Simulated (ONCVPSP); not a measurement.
Cutoff test, Cm (Z = 96), ONCV

```
Element                 : curium (Cm)
Generator               : ONCVPSP 4.0.1
Type                    : optimised norm-conserving Vanderbilt (ONCV)
Functional              : PBEsol
Relativity              : fully relativistic
Frozen core             : [Xe] 4f14 5d10
Valence charge          : 18
Reference configuration : 5f7 6s2 6p6 6d1 (charge +2)
Partial waves           : 6s: rc 1.50 bohr, ncon 3, nbas 6, qcut 5 1/bohr, 2 projectors, debl 0.9 Ha; 6p: rc 1.60 bohr, ncon 4, nbas 8, qcut 5.9 1/bohr, 3 projectors, debl 0.5 Ha; 6d: rc 3.05 bohr, ncon 3, nbas 7, qcut 4.2 1/bohr, 2 projectors, debl 1.3 Ha; 5f: rc 1.30 bohr, ncon 3, nbas 7, qcut 15.1 1/bohr, 1 projector
Local potential         : polynomial inside 1.20 bohr (lpopt 2, dvloc0 1 Ha)
Core correction         : Teter function, fcfact 6, rcfact 1.65
```

Open shells are filled in proportion to 2j + 1.

In the s channel the program set the typed energies aside and used -2.560, 0.250 Ha. In the p channel the program set the typed energies aside and used -1.358, 0.250, 0.750 Ha (j = l + 1/2; the other j can differ).

Question: For each optimised wave give the share of its norm inside rc, the residual kinetic energy above qcut (Ha) and the cutoffs (Ha) for errors of 10, 1, 0.1 and 0.01 mHa per electron.

Answer:

| wave | norm inside rc | residual KE | 10 mHa | 1 mHa | 0.1 mHa | 0.01 mHa |
| --- | --- | --- | --- | --- | --- | --- |
| 6s | 0.674 | 5.2e-03 | 11.4 | 35.1 | 62.4 | not reached |
| s projector 2 | 0.037 | 2.0e-03 | 9.9 | 14.3 | 37.0 | 54.2 |
| 6p j=3/2 | 0.436 | 2.7e-04 | 11.7 | 15.5 | 24.4 | 62.3 |
| p projector 2 j=3/2 | 0.050 | 2.4e-04 | 8.6 | 13.6 | 52.4 | 102.2 |
| p projector 3 j=3/2 | 0.039 | 2.0e-04 | 8.8 | 13.7 | 35.4 | 122.7 |
| 6p j=1/2 | 0.626 | 1.5e-03 | 13.3 | 20.3 | 72.3 | 84.7 |
| p projector 2 j=1/2 | 0.044 | 4.5e-04 | 8.9 | 15.7 | 27.7 | 65.8 |
| p projector 3 j=1/2 | 0.034 | 5.1e-04 | 8.9 | 15.9 | 28.8 | 70.1 |
| 6d j=5/2 | 0.710 | 6.3e-07 | 4.1 | 5.6 | 6.8 | 7.8 |
| d projector 2 j=5/2 | 0.172 | 2.7e-06 | 4.7 | 6.3 | 7.4 | 8.8 |
| 6d j=3/2 | 0.752 | 1.7e-06 | 4.5 | 6.0 | 7.1 | 8.3 |
| d projector 2 j=3/2 | 0.182 | 8.0e-06 | 5.0 | 6.6 | 7.8 | 9.3 |
| 5f j=7/2 | 0.631 | 2.7e-09 | 55.6 | 68.7 | 79.6 | 88.5 |
| 5f j=5/2 | 0.655 | 2.7e-09 | 56.8 | 69.8 | 80.7 | 89.6 |

The occupied waves need 70 Ha and 81 Ha for 1 and 0.1 mHa. Note: ghosts flagged at negative energy: p3/2 at -195.1 eV; GHOST(+) flagged for s at 90.4 eV, p1/2 at 266.8 eV, p3/2 at 382.2 eV. A true bound ghost makes a file unfit for plane-wave use.

Time and hardware: the ONCVPSP run behind this took 10 s of wall time on one thread (processor not recorded).
